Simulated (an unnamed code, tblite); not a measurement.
Spin states of CoF(CO)4 (CoC4O4F), formally d⁸, each relaxed with r2SCAN-D4/def2-SVP in the unnamed code. Electronic energies in the gas phase.

The xTB rows come from tblite. B3LYP takes the VWN-RPA correlation.

Singlet geometry (C3v within 0.1 Å):

Cartesian coordinates in Å:
```
Co -0.070 -0.012 -0.005
F -1.897 -0.337 -0.131
C 1.657 0.294 0.114
O 2.782 0.494 0.192
C -0.563 1.032 1.404
O -1.018 1.643 2.255
C -0.280 0.639 -1.693
O -0.561 1.009 -2.736
C 0.023 -1.816 0.233
O -0.073 -2.946 0.368
```

Triplet geometry (C2v within 0.1 Å):

```xyz
10

Co   -0.069    0.036    0.026
F    -1.683    0.881    0.640
C     1.467    0.769   -0.703
O     2.420    1.214   -1.154
C     0.406   -1.753   -0.009
O     0.706   -2.857   -0.034
C     0.195    0.463    1.982
O     0.081    0.808    3.058
C    -1.324    0.131   -1.553
O    -2.200    0.308   -2.253
```

Run but left out: HF/STO-3G (singlet: restricted singlet, unstable in another Hartree–Fock run and untested here); HF/def2-TZVP, MP2/def2-TZVP (singlet: restricted singlet, unstable towards broken spin symmetry).

Only these spin states were relaxed.

**Question.** Estimate which spin state lies lowest at each of these levels, and by how much: GFN1-xTB; GFN2-xTB; PBE-D4/def2-TZVP; r2SCAN-D4/def2-TZVP; B3LYP-D4/def2-TZVP; PBE0-D4/def2-TZVP.

**Answer.** 
| level | triplet − singlet (kJ/mol) | lowest of these |
| --- | --- | --- |
| GFN1-xTB | 213.1 | singlet |
| GFN2-xTB | 215.2 | singlet |
| PBE-D4/def2-TZVP | 90.8 | singlet |
| r2SCAN-D4/def2-TZVP | 56.7 | singlet |
| B3LYP-D4/def2-TZVP | 20.7 | singlet |
| PBE0-D4/def2-TZVP | 15.8 | singlet |

Change of the triplet − singlet gap on mixing in exact exchange, in kJ/mol: PBE to PBE0 (25 % exact exchange) -75.0. The xTB methods have no term that favours high spin, so they put low spin too low.

```csv
state,donor atoms,mean metal–ligand distance (Å),range (Å),Mulliken spin on the metal (PBE0)
singlet,5,1.817,1.76–1.86,0
triplet,5,1.933,1.85–2.02,1.88
```

⟨S²⟩ at PBE0-D4/def2-TZVP: singlet 0.00 (pure 0.00), triplet 2.06 (pure 2.00).

Wall time of the runs with 10 atoms in the input: PBE-D4/def2-TZVP single point in the unnamed code (2 runs), 3.6 to 7.5 s each on 4 threads; r2SCAN-D4/def2-TZVP single point in the unnamed code (2 runs), 8 to 15 s each on 4 threads; B3LYP-D4/def2-TZVP single point in the unnamed code (2 runs), 7.5 to 20 s each on 4 threads; PBE0-D4/def2-TZVP single point in the unnamed code (2 runs), 8 to 22 s each on 4 threads; r2SCAN-D4/def2-SVP relaxation in the unnamed code (2 runs), 24 to 67 s each on 4 threads. They ran on Arm Neoverse V2. The times give a sense of scale, and aren't a controlled comparison. The hosts were shared, so the times are rough. The unnamed code was a development build.
